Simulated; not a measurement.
Born–Oppenheimer molecular dynamics of C2H9NSi2 (14 atoms, charge 0, multiplicity 1). It starts from a relaxed structure.

All numbers below come from RKS B3LYP-D4/STO-3G.

```yaml
ensemble: NVE (Milne-controlled integrator)
time_step: 0.25 fs
steps_asked: 400
starting_velocities_drawn_for: 400 K
seed: 356766
```

First frame:

```xyz
14
Properties=species:S:1:pos:R:3
C -1.116 -1.536 0.156
Si -0.367 0.190 0.111
Si 1.422 0.354 1.483
C 0.121 0.600 -1.666
N -0.249 1.615 -2.422
H -1.992 -1.605 -0.501
H -1.439 -1.800 1.171
H -0.393 -2.293 -0.172
H -1.383 1.156 0.477
H 1.965 1.692 1.466
H 2.465 -0.560 1.079
H 1.052 0.037 2.843
H 0.824 -0.097 -2.169
H -0.923 2.217 -1.828
```

Problem. What does the run give?

Solution. The run went to its last step.

* steps done: 400
* time covered: 100 fs
* mean temperature over the second half: 208 K
* spread of the potential energy over the second half: 3.6 meV per atom
* mean potential energy of the second half above the start: 21.2 meV per atom

The conserved energy stayed within 0.0014 meV per atom of its start (net change -0.00029 meV per atom), so the integration is sound. The temperature averaged 0.52 of the 400 K drawn at the start: a run that starts near a minimum puts about half its kinetic energy into the potential. A run of 0.1 ps of so small a system gives no equilibrium averages. Limits of this set-up: minimal basis.

Problem. What happens to the structure?

Solution. The same pairs are bonded in the first frame and the last. Pairs count as bonded within 1.25 times the sum of covalent radii (0.12 Å more for H–H). The details hang on the random start.

Problem. How do temperature and energy run in time?

Solution. 
```json
{"time (fs)": "0.0", "T (K)": "400", "potential energy less start (eV)": "0.000", "conserved less start (meV/atom)": "0.00"}
{"time (fs)": "8.2", "T (K)": "163", "potential energy less start (eV)": "0.368", "conserved less start (meV/atom)": "0.00"}
{"time (fs)": "16.5", "T (K)": "211", "potential energy less start (eV)": "0.293", "conserved less start (meV/atom)": "0.00"}
{"time (fs)": "24.8", "T (K)": "212", "potential energy less start (eV)": "0.292", "conserved less start (meV/atom)": "0.00"}
{"time (fs)": "33.0", "T (K)": "189", "potential energy less start (eV)": "0.327", "conserved less start (meV/atom)": "0.00"}
{"time (fs)": "41.2", "T (K)": "140", "potential energy less start (eV)": "0.403", "conserved less start (meV/atom)": "0.00"}
{"time (fs)": "49.5", "T (K)": "162", "potential energy less start (eV)": "0.370", "conserved less start (meV/atom)": "0.00"}
{"time (fs)": "57.8", "T (K)": "192", "potential energy less start (eV)": "0.323", "conserved less start (meV/atom)": "0.00"}
{"time (fs)": "66.0", "T (K)": "166", "potential energy less start (eV)": "0.363", "conserved less start (meV/atom)": "0.00"}
{"time (fs)": "74.2", "T (K)": "197", "potential energy less start (eV)": "0.315", "conserved less start (meV/atom)": "0.00"}
{"time (fs)": "82.5", "T (K)": "239", "potential energy less start (eV)": "0.249", "conserved less start (meV/atom)": "0.00"}
{"time (fs)": "90.8", "T (K)": "216", "potential energy less start (eV)": "0.285", "conserved less start (meV/atom)": "0.00"}
{"time (fs)": "99.0", "T (K)": "264", "potential energy less start (eV)": "0.212", "conserved less start (meV/atom)": "0.00"}
```

The run took 5.3 min on 1 thread of AMD EPYC 9R45 96-Core Processor (Zen 5), with other jobs on the host, peak memory 0.12 GiB.
